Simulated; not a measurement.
# A geometry optimisation of CBrCl2Si with PBE0-D3(BJ)/def2-SVP

The starting geometry of this gas-phase doublet was optimised with GFN2-xTB.

```yaml
atoms:
  - { symbol: C, position_ang: [-1.6211, -0.0966, 1.4697] }
  - { symbol: Br, position_ang: [1.3341, -1.5432, -0.4416] }
  - { symbol: Cl, position_ang: [0.4196, 1.6954, -0.1291] }
  - { symbol: Cl, position_ang: [-2.3413, -1.4825, 2.1100] }
  - { symbol: Si, position_ang: [-0.1490, -0.1327, 0.4484] }
```

Problem. Predict what becomes of its bonds when it is optimised with PBE0-D3(BJ)/def2-SVP.

Solution. It keeps its bonds.

The energy falls by 0.53 eV over 16 steps:

| step | E − E(last) (eV) |
| --- | --- |
| 1 | 0.530 |
| 3 | 0.239 |
| 4 | 0.134 |
| 6 | 0.033 |
| 8 | 0.009 |
| 9 | 0.004 |
| 11 | 0.000 |
| 13 | 0.000 |
| 14 | 0.000 |
| 16 | 0.000 |

Final geometry (Å):

```yaml
atoms:
  - { symbol: C, position_ang: [-1.3234, -0.3619, 1.5187] }
  - { symbol: Br, position_ang: [1.3280, -1.5446, -0.2761] }
  - { symbol: Cl, position_ang: [0.4003, 1.8156, -0.0737] }
  - { symbol: Cl, position_ang: [-2.4709, -1.3694, 2.1422] }
  - { symbol: Si, position_ang: [-0.2915, -0.0993, 0.1462] }
```

No frequencies were run, so the end isn't proven a minimum. Open shells are spin-unrestricted. Run with an electronic-structure code, 2 min on 2 threads of Arm Neoverse V2, with other jobs on the host.
